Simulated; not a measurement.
`BB[SiH2]O` + H₂ → `BB` + `O[SiH3]`  (hydrogenolysis of a B–Si bond)

Isolated molecules relaxed with PBE0-D4/def2-TZVP; ΔE leaves out vibrations. CCSD(T)/CBS is the MP2 limit (def2-TZVPP, def2-QZVPP) plus CCSD(T) − MP2 in def2-TZVPP, frozen cores. This one scheme is used for every species. DFT in def2-TZVPP. B3LYP here is the variant with VWN-RPA as its local correlation; programs differ in this. Each species was taken in one conformer, which may not be the lowest. Close contacts that the SMILES don't draw, and that count in the energies: H···B 1.34 Å in `BB[SiH2]O`.

Task: Is it downhill or uphill in electronic energy at CCSD(T)/CBS, and by how much? (Estimate.)

Result: the program gave: Downhill: ΔE = -5.8 kJ/mol.

Task: What do these levels give: LDA (SPW92), r2SCAN-D4, B3LYP-D4, PBE-QIDH, PBE, MP2/def2-SVP, CCSD/def2-SVP, CCSD(T)/def2-SVP, HF/def2-TZVPP, SCS-MP2/def2-TZVPP, CCSD(T)/def2-TZVPP, MP2/def2-QZVPP? (Estimate.)

Result: the program gave: LDA (SPW92) 52.9, r2SCAN-D4 7.5, B3LYP-D4 -25.7, PBE-QIDH -4.5, PBE 16.8, MP2/def2-SVP -17.7, CCSD/def2-SVP -45.5, CCSD(T)/def2-SVP -30.6, HF/def2-TZVPP -123.7, SCS-MP2/def2-TZVPP -25.5, CCSD(T)/def2-TZVPP -13.1, MP2/def2-QZVPP 5.2 kJ/mol.

Task: What do rigid-rotor, harmonic-oscillator terms from PBE0-D4/def2-TZVP frequencies (298.15 K, 1 bar) make of the CCSD(T)/CBS value? (Best estimate.)

Result: The calculation gave: ΔZPE = +6.7 kJ/mol, ΔH = -2.9 kJ/mol, ΔS = 30 J/(mol·K), ΔG = -11.7 kJ/mol.

Largest T1 diagnostic among the species: 0.012.

At CCSD(T), def2-SVP lies −24.8 kJ/mol from the extrapolated value and def2-TZVPP −7.3 kJ/mol. Leaving LDA and LC-ωPBE aside and taking each functional with its dispersion term where it has one, the values, not all of them listed here, spread over 73.8 kJ/mol, from BHLYP-D4 to PBE-D4. LDA lies +36.1 kJ/mol from PBE without D4. The D4 term adds +11.6 kJ/mol with B3LYP and +6.2 kJ/mol with PBE0; it sums over pairs of atoms, weighted by their polarisabilities, and B3LYP, whose exchange is more repulsive, gets the larger term.

Wall times of runs on species here (2 to 10 atoms): CCSD(T)/def2-QZVPP single point, 0.15 s; BHLYP-D4/def2-TZVPP single point (4 runs), 0.1 to 3.1 s each; PBE-D4/def2-TZVPP single point (4 runs), 0.1 to 2.6 s each; LC-wPBE/def2-TZVPP single point (2 runs), 0.8 to 2.7 s each; PBE0-D4/def2-TZVP relaxation (4 runs), 0.15 to 35 s each; PBE0-D4/def2-TZVP vibrational analysis (4 runs), 0.15 s to 1.9 min each. They ran on 2 threads of Arm Neoverse V1 or Arm Neoverse V2 (where recorded). Some hosts were shared with other jobs. The program was a development build.
